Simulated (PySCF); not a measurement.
sodium atom (Na), doublet.

PySCF was given this input:
```python
from pyscf import gto, scf, dft

mol = gto.M(
    atom='''
Na    0.00000000    0.00000000    0.00000000
''',
    basis='aug-cc-pvdz',
    spin=1,
    verbose=4,
)

mf = dft.UKS(mol)
mf.xc = 'r2scan'
mf = mf.density_fit(auxbasis='def2-universal-jkfit')
mf.kernel()
mf.analyze()
```

Q: What does this run give for the HOMO energy, number of basis functions?

A: 
The HOMO energy is -3.11 eV and the number of basis functions comes out as 27.

These values belong to the state on which the SCF converged, which isn't shown to be the lowest.
